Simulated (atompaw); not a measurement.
# antimony: PAW (atompaw) pseudisation with LDA (PW92), scalar-relativistic reference atom.

The input file (atompaw 4.2.0.5):

```
Sb 51
LDA-PW scalarrelativistic loggrid 1500 logderivrange -5 5 251
5 5 4 0 0 0
5 1 1.5
0 0 0
c
c
c
c
v
c
c
c
v
c
v
2
1.90 1.85 1.80 1.60
y
-1.45
n
y
-0.55
n
y
-0.15
n
custom polynom2 7 10 vanderbiltortho sinc
3 0 ultrasoft
1.90
1.90
1.90
1.90
1.90
1.60
PWSCFOUT
UPFDX 0.0125d0 UPFXMIN -7.d0 UPFZMESH 51.d0
END
```

Command:

```bash
atompaw < Sb.input > Sb.log
```

Resulting log (summary file):

```
Completed calculations for Sb (AE)

 Exchange-correlation type: LDA, Perdew-Wang correlation

 Radial integration grid is logarithmic
 r0 =   1.7079462E-04 h =   8.7105254E-03   n =      1500 rmax =   8.0000000E+01

 Scalar relativistic calculation

 AEatom converged in  25 iterations
   nz     =  51.00
   delta  =       3.797773533588E-17

 All Electron Orbital energies:
  n  l      occupancy      energy
  1  0      2.0000000E+00 -2.2258609E+03
  2  0      2.0000000E+00 -3.3961852E+02
  3  0      2.0000000E+00 -6.7339107E+01
  4  0      2.0000000E+00 -1.1899601E+01
  5  0      2.0000000E+00 -1.8581195E+00
  2  1      6.0000000E+00 -3.0517386E+02
  3  1      6.0000000E+00 -5.6109925E+01
  4  1      6.0000000E+00 -8.4526853E+00
  5  1      1.5000000E+00 -1.1920351E+00
  3  2      1.0000000E+01 -3.8923125E+01
  4  2      1.0000000E+01 -3.4469531E+00

 Total energy
   Total                    :   -12950.78758812800334

 ---
 Completed calculations for Sb (SC)

 Exchange-correlation type: LDA, Perdew-Wang correlation

 Radial integration grid is logarithmic
 r0 =   1.7079462E-04 h =   8.7105254E-03   n =      1500 rmax =   8.0000000E+01

 Scalar relativistic calculation

 SCatom converged in   4 iterations
   nz     =  51.00
   delta  =       1.450495670162E-15

 Valence Electron Orbital energies:
  n  l      occupancy      energy
   5  0      2.0000000E+00 -1.8581195E+00
   5  1      1.5000000E+00 -1.1920351E+00
   4  2      1.0000000E+01 -3.4469531E+00

 Total energy
   Total                    :   -12950.78758812721026
   Valence                  :     -463.34714956472112

 PAW parameters:
       lmax =            2
         rc =    1.9062229661518404
        irc =         1071
   rc_shape =    1.8570511588401548
    rc_vloc =    1.8091476449335684
    rc_core =    1.6014287833354279
   Vloc: Non norm-conserving form with l= 3;e=   0.0000E+00
   Projector type: improved polynomial pseudization + Vanderbilt ortho.
   Sinc^2 compensation charge shape zeroed at   1.8571E+00

 Number of basis functions     6
 No.   n  nodes  l      Energy         Cp coeff         Occ
  1    5    4    0   -0.1858119E+01  0.5260538E+03  0.2000000E+01
  2  999    5    0   -0.1450000E+01  0.2509337E+03  0.0000000E+00
  3    5    3    1   -0.1192035E+01  0.7093364E+03  0.1500000E+01
  4  999    4    1   -0.5500000E+00  0.2284693E+03  0.0000000E+00
  5    4    1    2   -0.3446953E+01  0.5648886E+00  0.1000000E+02
  6  999    2    2   -0.1500000E+00 -0.1325943E+01  0.0000000E+00

 Eigenvalues of overlap operator (in the basis of projectors):
    1        6.37775891E-01
    2        1.25177359E+00
    3        5.13126616E+00
    4        1.25013559E+02
    5        3.66962602E+03
    6        9.07650314E+03

 Orbital leakage outside PAW augmentation regions
   orb  is_core?  %out_of_sphere
   1 0    T           0.00
   2 0    T           0.00
   3 0    T           0.00
   4 0    T           0.13
   5 0    F          58.58
   2 1    T           0.00
   3 1    T           0.00
   4 1    T           0.43
   5 1    F          77.00
   3 2    T           0.00
   4 2    F           3.86

 Summary of PAW energies
   Total valence energy     :   -463.34733949216150
   Smooth energy            :     27.05148697860497
   One center               :   -490.39882647076644
   Smooth kinetic           :     18.98950660607281
   Vloc energy              :     -5.94423856216257
   Smooth exch-corr         :     -7.49300297393531
   One-center xc            :   -320.89179841310249
```

Note: ghost states, extra bound levels that the all-electron valence spectrum of the same l lacks: s at -244.8 eV, p at -110.6 eV. A true bound ghost makes a file unfit for plane-wave use.

The run took about 2.1 s on one core of a shared server CPU.
